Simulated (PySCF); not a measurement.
One of the candidates below gave these computed data.

All candidates are C2H9FO2Si2.

| technique | computed result |
| --- | --- |
| NMR, other nuclei | isotropic shieldings of nuclei other than C and H, by class: 277 (1 O), 289 (1 O), 322 (1 F), 369 (1 Si), 392 (1 Si) ppm [GIAO PBE0/pcSseg-1] |
| Polarisability | 80.5 au [CAM-B3LYP/def2-SVPD] |
| Triplet | lowest triplet excitation (Tamm–Dancoff): 6.73 eV [TDA CAM-B3LYP/def2-SVPD] |
| Dipole | 1.97 D [CAM-B3LYP/def2-SVPD] |
| UV, first state | lowest singlet excitation: 7.04 eV (176 nm, f = 0.007) [TDDFT CAM-B3LYP/def2-SVPD] |
| Rotational structure | rotational constants A, B, C: 3.117, 0.845, 0.734 GHz [GFN2-xTB] |
| UV, strongest line | among the 8 lowest singlet transitions: S6 at 8.27 eV (150 nm, f = 0.039) [TDDFT CAM-B3LYP/def2-SVPD] |
| 1H NMR | chemical shifts (computed TMS as zero) by class: 5.24 (3 H), 5.14 (1 H), 4.33 (1 H), 3.84 (1 H), 1.11 (1 H), 1.04 (1 H), 0.09 (1 H) ppm [GIAO PBE0/pcSseg-1] |
| 13C NMR | chemical shifts (computed TMS as zero) by class: 62.3 (1 C), 28.2 (1 C) ppm [GIAO PBE0/pcSseg-1] |

Gas-phase values; electronic properties from PySCF, density fitting. Levels stand in brackets. One conformer (not necessarily the lowest) at the GFN2-xTB geometry, without solvent, vibrations or thermal averaging. GFN2-xTB frequencies show an imaginary mode (28i cm⁻¹), so this geometry is no minimum at that level. NMR classes are plain means over equivalent atoms (diastereotopic ones count apart unless rotation or inversion swaps them), as if these changed places fast.

**Question.** Which candidate is it?
A. `O[SiH](O)[C@H]([SiH3])CF`
B. `CCO[Si@@H](F)O[SiH3]`
C. `OCC[Si@H](F)O[SiH3]`
D. `FC[SiH2]OCO[SiH3]`
E. `CO[C@H](F)[SiH2][SiH2]O`

**Answer.** C. It is `OCC[Si@H](F)O[SiH3]`. Numbering: `[OH:1][CH2:2][CH2:3][Si@H:4]([F:5])[O:6][SiH3:7]`. Its formula, C2H9FO2Si2, gives 0 degrees of unsaturation, so no ring and no π bond. 2 carbons fall into 2 classes; from least to most shielded: carbinol carbon (C–OH) [C2] (62.3 ppm), sp3 carbon bound to silicon [C3] (28.2 ppm). Hydrogen classes from least to most shielded: 3 H on an oxygen-bound silicon, Si7 (5.24 ppm), 1 H on a fluorine-bound silicon, Si4 (5.14 ppm), 1 H on a carbinol carbon (C–OH), C2 (4.33 ppm), 1 H on a carbinol carbon (C–OH), C2 (3.84 ppm), 1 H on an sp3 carbon bound to silicon, C3 (1.11 ppm), 1 H on an sp3 carbon bound to silicon, C3 (1.04 ppm), 1 H on an alcohol oxygen, O1 (0.09 ppm). The other shieldings belong to: 277 ppm, alcohol oxygen [O1]; 289 ppm, siloxane oxygen [O6]; 322 ppm, silicon-bound fluorine [F5]; 369 ppm, fluorine-bound silicon [Si4]; 392 ppm, oxygen-bound silicon [Si7]. The optimised geometry has point group C1 and is an asymmetric top.

The others, at the same levels:
- `CO[C@H](F)[SiH2][SiH2]O` fails: its computed 13C shifts are 118.4 (1 C), 59.6 (1 C) ppm, 1H shifts are 5.57 (1 H), 5.56 (1 H), 5.49 (1 H), 4.26 (1 H), 4.20 (1 H), 3.61 (3 H), 0.27 (1 H) ppm and rotational constant A is 3.251 GHz (against 3.117 GHz).
- `CCO[Si@@H](F)O[SiH3]` fails: its computed 13C shifts are 63.0 (1 C), 22.1 (1 C) ppm, 1H shifts are 5.17 (3 H), 4.35 (1 H), 4.29 (1 H), 4.15 (1 H), 1.39 (3 H) ppm and lowest singlet excitation is 7.88 eV (157 nm, f = 0.002) (against 7.04 eV).
- `FC[SiH2]OCO[SiH3]` fails: its computed 13C shifts are 89.2 (1 C), 76.6 (1 C) ppm, 1H shifts are 5.44 (2 H), 5.18 (2 H), 5.05 (2 H), 4.73 (3 H) ppm and strongest line among the 8 lowest singlet transitions is S4 at 7.87 eV (158 nm, f = 0.041) (against S6 at 8.27 eV).
- `O[SiH](O)[C@H]([SiH3])CF` fails: its computed 13C shifts are 87.2 (1 C), 17.2 (1 C) ppm, 1H shifts are 5.44 (1 H), 5.26 (1 H), 5.04 (1 H), 4.11 (3 H), 1.89 (1 H), 1.86 (1 H), 0.18 (1 H) ppm and lowest singlet excitation is 7.53 eV (165 nm, f = 0.009) (against 7.04 eV).

Each candidate is one conformer, not necessarily the lowest. Dipoles, sizes and rotational constants follow the conformer. The torsions of the flexible species, by atom-mapped SMILES:
- `[OH:1][CH2:2][CH2:3][Si@H:4]([F:5])[O:6][SiH3:7]`: O1–C2–C3–Si4 54°, C2–C3–Si4–F5 -136°, C3–Si4–O6–Si7 110°, H–O1–C2–C3 57°
- `[CH3:1][O:2][C@H:3]([F:4])[SiH2:5][SiH2:6][OH:7]`: C1–O2–C3–F4 -65°, O2–C3–Si5–Si6 -38°, C3–Si5–Si6–O7 -170°, H–O7–Si6–Si5 180°
- `[CH3:1][CH2:2][O:3][Si@@H:4]([F:5])[O:6][SiH3:7]`: C1–C2–O3–Si4 -52°, C2–O3–Si4–F5 68°, O3–Si4–O6–Si7 -70°
- `[F:1][CH2:2][SiH2:3][O:4][CH2:5][O:6][SiH3:7]`: F1–C2–Si3–O4 -179°, C2–Si3–O4–C5 -176°, Si3–O4–C5–O6 151°, O4–C5–O6–Si7 1°
- `[OH:1][SiH:2]([OH:3])[C@H:4]([SiH3:5])[CH2:6][F:7]`: O1–Si2–C4–Si5 -60°, Si2–C4–C6–F7 58°, H–O1–Si2–O3 32°, H–O3–Si2–O1 163°

Timing: 10 timed runs behind this (inputs of 16 atoms) needed 41 s to 2.1 min of wall time each (median 81 s), on one thread of Arm Neoverse N1. Of these: PBE0/pcSseg-1 NMR shielding (5 runs), 41 to 59 s each; TDDFT CAM-B3LYP/def2-SVPD (4 runs), 1.8 to 2.1 min each. This isn't a like-for-like benchmark. The hosts were shared with other jobs, which can slow a run.
